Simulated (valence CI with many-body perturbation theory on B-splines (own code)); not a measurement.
## Ac81+: electric-dipole lines

Level of theory: relativistic CI+MBPT: six valence electrons over a frozen Dirac-Fock core [He], a basis of 9 s, 9 p, 8 d, 6 f, 3 g, 1 h functions for each j, with the one-electron correlation potential Σ1 (screened to all orders), the two-electron term Σ2, the three-electron term Σ3, Breit, model QED; selected single and double excitations, second order for the rest, scaled by the run's own slope (own B-spline code, finite nucleus).

No measured spectrum was set against this ion. As an estimate, large intervals hold to a few tenths of a per cent, small ones and those within an open d or f shell to about a per cent. Among the levels kept, up to 1900 cm⁻¹ of a level comes from second order outside the variational space, and about a tenth of that is noise between levels of different J, which matters for small intervals.

Lines 101 to 150 of 229 in falling wavelength, among levels below 1227.5 Ry, chosen from the strongest by gf and those to the six lowest levels. Wavelengths and rates use the calculated energies. Electric multipoles are in the length gauge with retardation, E1 and E2 with the static RPA response of the core. Weak lines are less certain than strong ones. Lines between different terms over intervals too small for the method are left out, as are lines whose strength nearly cancels. The highest levels of a list are the least certain.

Levels are named by their leading jj configuration (3d3/2^4 stands for four electrons in 3d with j = 3/2), which in mixed levels can hold well under half, so a name can repeat and another be missing. Letters in brackets count levels of one name in rising energy.

| λ vac (Å) | Upper | Lower | A (s⁻¹) | S (a.u.) |
| --- | --- | --- | --- | --- |
| 9.132 | (2s^2 2p1/2^2 2p3/2 3d5/2) J=2 | (2s^2 2p1/2^2 2p3/2 3p1/2) J=1 | 6.91e+09 | 1.30e-05 |
| 9.013 | (2s^2 2p1/2^2 2p3/2 3d5/2) J=3 | (2s^2 2p1/2^2 2p3/2 3p1/2) J=2 | 3.49e+10 | 8.84e-05 |
| 6.080 | (2s^2 2p1/2 2p3/2^2 3p1/2) J=2 [b] | (2s^2 2p1/2^2 2p3/2 3d5/2) J=3 | 1.34e+10 | 7.44e-06 |
| 5.655 | (2s^2 2p1/2 2p3/2^2 3s) J=3 | (2s^2 2p1/2^2 2p3/2 3p3/2) J=2 | 2.17e+10 | 1.35e-05 |
| 4.502 | (2s^2 2p3/2^4) J=0 | (2s 2p1/2^2 2p3/2^3) J=1 | 4.81e+11 | 2.17e-05 |
| 3.866 | (2s^2 2p1/2 2p3/2^2 3s) J=2 [b] | (2s^2 2p1/2^2 2p3/2 3p1/2) J=2 | 3.27e+10 | 4.67e-06 |
| 3.536 | (2s^2 2p1/2 2p3/2^2 3p1/2) J=2 [a] | (2s^2 2p1/2^2 2p3/2 3s) J=2 | 5.35e+10 | 5.83e-06 |
| 3.473 | (2s^2 2p1/2 2p3/2^2 3p1/2) J=2 [b] | (2s^2 2p1/2^2 2p3/2 3s) J=1 | 3.01e+11 | 3.11e-05 |
| 3.462 | (2s^2 2p1/2 2p3/2^2 3p1/2) J=2 [b] | (2s^2 2p1/2^2 2p3/2 3s) J=2 | 1.65e+11 | 1.69e-05 |
| 3.397 | (2s^2 2p1/2 2p3/2^2 3p1/2) J=0 | (2s^2 2p1/2^2 2p3/2 3s) J=1 | 6.18e+11 | 1.20e-05 |
| 3.251 | (2s 2p1/2^2 2p3/2^2 3s) J=3 | (2s^2 2p1/2^2 2p3/2 3s) J=2 | 2.03e+13 | 2.41e-03 |
| 3.244 | (2s 2p1/2^2 2p3/2^2 3p1/2) J=3 | (2s^2 2p1/2^2 2p3/2 3p1/2) J=2 | 1.99e+13 | 2.34e-03 |
| 3.243 | (2s 2p1/2^2 2p3/2^2 3p1/2) J=2 [a] | (2s^2 2p1/2^2 2p3/2 3p1/2) J=2 | 2.28e+12 | 1.92e-04 |
| 3.243 | (2s 2p1/2^2 2p3/2^2 3p1/2) J=2 [a] | (2s^2 2p1/2^2 2p3/2 3p1/2) J=1 | 1.79e+13 | 1.51e-03 |
| 3.227 | (2s 2p1/2^2 2p3/2^2 3s) J=2 [a] | (2s^2 2p1/2^2 2p3/2 3s) J=1 | 1.17e+13 | 9.68e-04 |
| 3.217 | (2s 2p1/2^2 2p3/2^2 3s) J=2 [a] | (2s^2 2p1/2^2 2p3/2 3s) J=2 | 1.19e+13 | 9.80e-04 |
| 3.177 | (2s 2p1/2^2 2p3/2^3) J=2 | (2s^2 2p1/2^2 2p3/2^2) J=2 | 6.40e+13 | 5.06e-03 |
| 3.162 | (2s 2p1/2 2p3/2^4) J=0 | (2s^2 2p1/2 2p3/2^3) J=1 | 1.28e+14 | 2.00e-03 |
| 3.153 | (2s 2p1/2^2 2p3/2^3) J=1 | (2s^2 2p1/2^2 2p3/2^2) J=0 | 4.16e+13 | 1.93e-03 |
| 3.142 | (2s 2p1/2 2p3/2^4) J=1 | (2s^2 2p1/2 2p3/2^3) J=2 | 1.12e+14 | 5.16e-03 |
| 3.141 | (2s 2p1/2^2 2p3/2^2 3s) J=1 [a] | (2s^2 2p1/2^2 2p3/2 3s) J=1 | 9.82e+12 | 4.50e-04 |
| 3.139 | (2p1/2^2 2p3/2^4) J=0 | (2s 2p1/2^2 2p3/2^3) J=1 | 2.58e+14 | 3.94e-03 |
| 3.133 | (2s 2p1/2^2 2p3/2^2 3s) J=1 [b] | (2s^2 2p1/2^2 2p3/2 3s) J=1 | 1.13e+14 | 5.13e-03 |
| 3.132 | (2s 2p1/2^2 2p3/2^2 3s) J=1 [a] | (2s^2 2p1/2^2 2p3/2 3s) J=2 | 5.96e+13 | 2.71e-03 |
| 3.130 | (2s 2p1/2^2 2p3/2^2 3p1/2) J=1 [a] | (2s^2 2p1/2^2 2p3/2 3p1/2) J=2 | 6.00e+13 | 2.72e-03 |
| 3.130 | (2s 2p1/2^2 2p3/2^2 3p1/2) J=1 [a] | (2s^2 2p1/2^2 2p3/2 3p1/2) J=1 | 8.88e+12 | 4.03e-04 |
| 3.130 | (2s 2p1/2^2 2p3/2^2 3p1/2) J=1 [b] | (2s^2 2p1/2^2 2p3/2 3p1/2) J=2 | 2.00e+13 | 9.09e-04 |
| 3.129 | (2s 2p1/2^2 2p3/2^2 3p1/2) J=1 [b] | (2s^2 2p1/2^2 2p3/2 3p1/2) J=1 | 1.12e+14 | 5.07e-03 |
| 3.129 | (2s 2p1/2^2 2p3/2^2 3p1/2) J=0 | (2s^2 2p1/2^2 2p3/2 3p1/2) J=1 | 6.81e+13 | 1.03e-03 |
| 3.129 | (2s 2p1/2^2 2p3/2^2 3p1/2) J=2 [b] | (2s^2 2p1/2^2 2p3/2 3p1/2) J=2 | 1.18e+14 | 8.92e-03 |
| 3.128 | (2s 2p1/2^2 2p3/2^2 3p1/2) J=2 [b] | (2s^2 2p1/2^2 2p3/2 3p1/2) J=1 | 1.30e+13 | 9.80e-04 |
| 3.128 | (2s 2p1/2 2p3/2^4) J=1 | (2s^2 2p1/2 2p3/2^3) J=1 | 2.14e+13 | 9.69e-04 |
| 3.126 | (2s 2p1/2^2 2p3/2^2 3s) J=2 [b] | (2s^2 2p1/2^2 2p3/2 3s) J=1 | 1.78e+13 | 1.34e-03 |
| 3.124 | (2s 2p1/2^2 2p3/2^2 3s) J=1 [b] | (2s^2 2p1/2^2 2p3/2 3s) J=2 | 2.01e+13 | 9.08e-04 |
| 3.117 | (2s 2p1/2^2 2p3/2^2 3s) J=2 [b] | (2s^2 2p1/2^2 2p3/2 3s) J=2 | 1.08e+14 | 8.05e-03 |
| 3.102 | (2s 2p1/2^2 2p3/2^2 3s) J=0 | (2s^2 2p1/2^2 2p3/2 3s) J=1 | 6.51e+13 | 9.60e-04 |
| 3.089 | (2s 2p1/2^2 2p3/2^3) J=1 | (2s^2 2p1/2^2 2p3/2^2) J=2 | 1.15e+14 | 5.00e-03 |
| 1.714 | (2s 2p1/2 2p3/2^4) J=1 | (2s^2 2p1/2^2 2p3/2^2) J=0 | 1.22e+09 | 9.06e-09 |
| 1.695 | (2s 2p1/2 2p3/2^4) J=1 | (2s^2 2p1/2^2 2p3/2^2) J=2 | 1.95e+11 | 1.41e-06 |
| 1.437 | (2s^2 2p1/2^2 2p3/2 3p1/2) J=1 | (2s 2p1/2^2 2p3/2^3) J=1 | 1.08e+10 | 4.73e-08 |
| 1.437 | (2s^2 2p1/2^2 2p3/2 3p1/2) J=2 | (2s 2p1/2^2 2p3/2^3) J=1 | 3.16e+10 | 2.31e-07 |
| 1.418 | (2s^2 2p1/2^2 2p3/2 3p1/2) J=1 | (2s 2p1/2^2 2p3/2^3) J=2 | 5.13e+10 | 2.17e-07 |
| 1.418 | (2s^2 2p1/2^2 2p3/2 3p1/2) J=2 | (2s 2p1/2^2 2p3/2^3) J=2 | 2.95e+09 | 2.08e-08 |
| 1.361 | (2s^2 2p1/2^2 2p3/2 3s) J=2 | (2s^2 2p1/2 2p3/2^3) J=2 | 5.92e+09 | 3.69e-08 |
| 1.360 | (2s^2 2p1/2^2 2p3/2 3s) J=1 | (2s^2 2p1/2 2p3/2^3) J=2 | 2.49e+09 | 9.26e-09 |
| 1.359 | (2s^2 2p1/2^2 2p3/2 3s) J=2 | (2s^2 2p1/2 2p3/2^3) J=1 | 1.11e+09 | 6.88e-09 |
| 1.357 | (2s^2 2p1/2^2 2p3/2 3s) J=1 | (2s^2 2p1/2 2p3/2^3) J=1 | 9.55e+09 | 3.53e-08 |
| 1.292 | (2s^2 2p1/2^2 2p3/2 3p3/2) J=1 | (2s 2p1/2^2 2p3/2^3) J=1 | 6.74e+09 | 2.15e-08 |
| 1.287 | (2s^2 2p1/2^2 2p3/2 3p3/2) J=2 | (2s 2p1/2^2 2p3/2^3) J=1 | 2.87e+09 | 1.51e-08 |
| 1.282 | (2s^2 2p1/2^2 2p3/2 3p3/2) J=0 | (2s 2p1/2^2 2p3/2^3) J=1 | 3.91e+11 | 4.07e-07 |

The run behind this took 4 min on one thread of Intel Xeon at 2.3 GHz. The host was shared with other jobs.
